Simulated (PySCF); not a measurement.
**V(CH3)3: what the settings change**

The complex V(CH3)3 (charge 0) contains V(III), shell d2. The structure is a PBE0-D3(BJ)/def2-TZVP geometry optimised for multiplicity 3; coordination trigonal planar, point group Cs, metal–donor distances 2.04 Å.

```
13

V     0.000    0.000    0.000
C    -1.022    1.770   -0.130
H    -0.445    2.548   -0.641
H    -1.984    1.659   -0.641
H    -1.223    2.118    0.894
C     2.038   -0.045   -0.130
H     2.339   -0.358   -1.139
H     2.448    0.956    0.049
H     2.490   -0.735    0.592
C    -0.979   -1.787   -0.130
H    -0.860   -2.204   -1.139
H    -0.608   -2.524    0.592
H    -2.052   -1.642    0.049
```

Method (PySCF 2.14, density fitting): CASSCF(2,5) with orbitals averaged over all microstates of the shell, strongly contracted NEVPT2 on the averaged canonical orbitals; basis x2c-TZVPall on the metal, x2c-SVPall elsewhere; spin-free X2C; gas phase; spin-orbit coupling by state interaction with the mean-field operator over all roots.

Base run: NEVPT2 ground state 3A'', next 3A'' at 899, then 3A' at 1537 cm⁻¹, B(CASSCF) 805, ζ 158 cm⁻¹, D 29.94 cm⁻¹, g 1.265 1.519 1.970, μeff(300 K) 2.75 μB.

(1) What happens with the basis x2c-TZVPall on all atoms?

(2) What happens with orbitals averaged over the highest spin alone?

An active orbital has only 0.74 squared overlap with the free ion's shell, so the metal shell alone is a small active space here. NEVPT2 on the d shell alone tends to put d–d bands too high for such charged or covalently bound ions.

Answers

(1) NEVPT2 ground state 3A'', next 3A'' at 824, then 3A' at 1448 cm⁻¹, B(CASSCF) 806, ζ 158 cm⁻¹, D 32.38 cm⁻¹, g 1.207 1.487 1.965, μeff(300 K) 2.75 μB. It took 13 s against 7.5 s on a shared host of the same kind.

(2) NEVPT2 ground state 3A'', next 3A'' at 949, then 3A' at 1579 cm⁻¹, B(CASSCF) 819, ζ 160 cm⁻¹, D 29.73 cm⁻¹, g 1.281 1.521 1.972, μeff(300 K) 2.75 μB.

Hardware for the timed runs behind this: one thread of Arm Neoverse V2. The machines were shared with other jobs.
